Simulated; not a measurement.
The sulfur ion S3+, configuration [Ne] 3s2 3p1. Calculated with a radial shooting solver on a logarithmic mesh with Libxc functionals: non-relativistic Kohn-Sham, SOGGA, spin-polarised, spherical densities, point nucleus; open shells are filled with parallel spins first.

Unscreened Slater integrals over Kohn-Sham orbitals (hartree). They are taken over the spin-up orbitals.

F0(3p,3p): 0.54309
F2(3p,3p): 0.27906
F0(3p,3s): 0.56500
G1(3p,3s): 0.37976
F0(3p,2p): 0.73220
F2(3p,2p): 0.13464
G0(3p,2p): 0.055530
G2(3p,2p): 0.055582
F0(3p,2s): 0.72258
G1(3p,2s): 0.042752
F0(3s,3s): 0.59017
F0(3s,2p): 0.77924
G1(3s,2p): 0.062078
F0(3s,2s): 0.77167
G0(3s,2s): 0.049546
F0(2p,2p): 2.0773
F2(2p,2p): 0.96173
F0(2p,2s): 1.9621
G1(2p,2s): 1.1614
F0(2s,2s): 1.8861

Derived for the open shells (J is the average intra-shell exchange parameter used in DFT+U). 3p: J = F2/5 = 0.05581 hartree.

Cost: the calculation behind this took 0.14 s of wall time on one thread (processor not recorded).
